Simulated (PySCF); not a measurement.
Symmetry of computed structures. Method: PBE0-D3(BJ)/def2-SVP geometry optimisation, gas phase in PySCF 2.14.0. The symmetry is that of the one conformer found, every atom within 0.08 Å of its image; none is proved a minimum here.

Question: Point group, rotor type and polarity of `[CH2:1]=[CH:2][P@@:3]([CH3:4])(=[Se:5])[CH:6]([CH3:7])[CH3:8]` with C1–C2–P3–C4 -130°, C2–P3–C6–C7 48°?

Answer: C1; asymmetric top; symmetry number 1; this conformer is chiral (no improper operation); dipole 4.76 D; A, B, C = 1400, 922.0, 704.0 MHz.

Question: What symmetry has `[CH3:1]/[N:2]=[CH:3]\[c:4]1[cH:5][c:6]([C:7]#[N:8])[se:9][n:10]1` with N2–C3–C4–C5 -179°, H–C1–N2–C3 59° (nearest H)?

Answer: Cs; asymmetric top; symmetry number 1; 2 operations, which sort the 15 atoms into 14 sets; dipole 1.47 D, in the ab plane, which is the mirror; heavy atoms equivalent by symmetry: none.

Question: What symmetry has `[OH:1][B:2]([OH:3])[C@@H:4]1[CH2:5][CH2:6][C@H:7]2[CH2:8][C@@H:9]1[CH2:10]2` with H–O1–B2–O3 177°, O1–B2–O3–H 0°, O1–B2–C4–C5 150°?

Answer: C1; asymmetric top; symmetry number 1; this conformer is chiral (no improper operation); dipole 1.17 D; A, B, C = 2308, 1089, 911.1 MHz.

Question: What symmetry has `[F:1][C:2]([F:3])([F:4])[O:5][C:6]([F:7])([F:8])[F:9]`?

Answer: C2; near-prolate asymmetric top; symmetry number 2; 2 operations, which sort the 9 atoms into 5 sets; this conformer is chiral (no improper operation); dipole 0.06 D; A, B, C = 2986, 1196, 1182 MHz; heavy atoms equivalent by symmetry: F1/F8, C2/C6, F3/F9, F4/F7.

Question: `[O:1]=[S:2]1(=[O:3])[CH2:4][CH2:5][CH2:6][CH2:7]1` with O1–S2–C4–C5 99°, S2–C4–C5–C6 38°, C4–C5–C6–C7 -50°, C5–C6–C7–S2 37° (sulfolane): symmetry, top, dipole?

Answer: C2; asymmetric top; symmetry number 2; 2 operations, which sort the 15 atoms into 8 sets; this conformer is chiral (no improper operation); dipole 5.09 D, along a, the twofold axis; heavy atoms equivalent by symmetry: O1/O3, C4/C7, C5/C6.

Cost: 5 timed runs behind this (PBE0-D3(BJ)/def2-SVP geometry optimisation; inputs of 9 to 23 atoms) took 52 s to 4 min of wall time each (median 3.7 min), on one thread of Arm Neoverse V1 (where recorded). Some hosts were shared with other jobs, which can slow a run.
